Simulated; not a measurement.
An input meant for the cluster Sn2Br4 (charge 0, singlet).

```yaml
crystal:
  periodic: [true, true, true]
  atoms:
    - {symbol: Sn, position_ang: [-0.381794, 1.159331, -0.975388]}
    - {symbol: Sn, position_ang: [0.699942, -1.214659, 1.780107]}
    - {symbol: Br, position_ang: [-1.759081, -0.701728, 0.634280]}
    - {symbol: Br, position_ang: [0.985701, 1.250658, 2.476934]}
    - {symbol: Br, position_ang: [1.711716, -0.716257, -0.739031]}
    - {symbol: Br, position_ang: [-1.256484, 0.222665, -3.176912]}
basis:
  gaussian: {orbitals: def2-TZVPP, fitting: {mean_field: def2-universal-jkfit}}
hamiltonian: {xc: {name: PBE}, dispersion: d4}
scf: {omitted_lower_state_checks: [starts]}
```

```sh
$ dft run in.yaml --threads 4 --pin off --events-out ev --progress --plain --max-ram 4787MiB
```

Output, abridged:

```
Error: YAML parse error: error: line 2 column 3: crystal: missing field `lattice` (a structure is typed as `lattice` and `atoms`, a molecule's as `atoms` in Å alone, or read from a run's directory, `checkpoint`)
 --> <input>:2:3
1 | crystal:
2 |   periodic: [true, true, true]
3 |   atoms:
4 |     - {symbol: Sn, position_ang: [-0.381794, 1.159331, -0.975388]}
```

In this input the species is marked periodic without a cell. The program refused the input.

Timing: the calculation behind this (6 atoms in its input) lasted 0.05 s of wall time on 4 threads of Arm Neoverse V1. The host was shared, so the time is rough. The program was a development build.
